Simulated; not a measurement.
Results of a calculation; reference values are marked as such.
Problem. The rutherfordium ion Rf4+, [Rn] 5f14. Level of theory: non-relativistic Kohn-Sham, exchange-only B88, spin-polarised, spherical densities, point nucleus (a radial shooting solver on a logarithmic mesh with Libxc functionals). Every spin shell is full or empty, so the densities are truly spherical. Functionals are evaluated on that one density, not self-consistently. Rank these exchange functionals by their error against the exact value of the orbitals, and give that value: LDA, B88, PBEsol, RPBE, PW91, OPTX, AM05, B86b, r2SCAN, TASK, MVS.

Solution. Exact: -527.083 hartree. From best to worst, with 100 (|E| - |E exact|)/|E exact| (equal figures are ties): B86b -0.01, MVS +0.04, PW91 +0.05, B88 +0.07, RPBE -0.22, r2SCAN -0.23, PBEsol -1.60, TASK -1.61, OPTX +2.22, AM05 -3.20, LDA -3.36.

Run time: the run behind this took 0.49 s on one thread (processor not recorded).
